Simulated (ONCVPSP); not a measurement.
## Transferability test, ONCV potential for Be

```json
{
  "Element": "beryllium (Be)",
  "Generator": "ONCVPSP 4.0.1",
  "Type": "optimised norm-conserving Vanderbilt (ONCV)",
  "Functional": "PW91",
  "Relativity": "scalar-relativistic",
  "Frozen core": "[He]",
  "Valence charge": "2",
  "Reference configuration": "2s1.5 2p0.5",
  "Partial waves": "2s: rc 2.10 bohr, ncon 4, nbas 7, qcut 2.6 1/bohr, 2 projectors, debl 0.8 Ha; 2p: rc 3.65 bohr, ncon 4, nbas 7, qcut 3.9 1/bohr, 2 projectors, debl 2.3 Ha; d scattering state at 0.35 Ha: rc 3.45 bohr, ncon 4, nbas 7, qcut 3.3 1/bohr, 2 projectors, debl 2.6 Ha",
  "Local potential": "polynomial inside 1.40 bohr (lpopt 5, dvloc0 0 Ha)",
  "Core correction": "Teter function, fcfact 3.75, rcfact 1.05"
}
```

Energies are relative to the spin-unpolarised reference configuration 2s1.5 2p0.5; without spin polarisation the order of configurations can differ from experiment.

```csv
valence configuration,charge,ΔE all-electron (eV),error AE − PS (meV)
2s2 2p0,0,-1.801,-3.5
2s1 2p0,+1,7.779,+30
2s1.5 2p0,+0.5,1.975,+8.8
2s0 2p2,0,5.459,-34
```

Levels in the configuration 2s0 2p2:

| level | all-electron (eV) | pseudo (eV) |
| --- | --- | --- |
| 2p | -2.964 | -2.991 |

Note: ghosts flagged at negative energy: d at -313.1 eV; no localised positive-energy state flagged. A true bound ghost makes a file unfit for plane-wave use.

The ONCVPSP run behind this took 5.2 s of wall time on one thread (processor not recorded).
